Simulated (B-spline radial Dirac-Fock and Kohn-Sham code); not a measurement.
**Hs¹⁰⁴⁺: eigenvalues, ΔSCF and the reference**

System: Hs¹⁰⁴⁺, configuration [He] 2s2 (predicted ground configuration).

The density-functional columns are spherical, spin-unpolarised Dirac-Kohn-Sham results without Breit or QED terms: −ε is minus the orbital energy of the initial state and ΔSCF the difference of two total energies. The reference in the last column comes from Dirac-Fock ΔSCF + Breit + QED. All numbers are from an atomic code on a B-spline grid, in eV; a selection of levels is shown. The Kohn-Sham columns are given as differences from the reference. For the 1s level of heavy atoms much of the gap between ΔSCF and the reference is the Breit and QED part, -1112.8 eV here; for other levels the error of the functional can be larger.

```tsv
level	LDA −ε − DF	LDA ΔSCF − DF	Dirac-Fock
K	+11.5	+1142.6	190060.9
L1	-70.3	+200.9	49037.8
```

Values without a named source are computed, but for edge energies of neutral atoms, which are taken from tables.
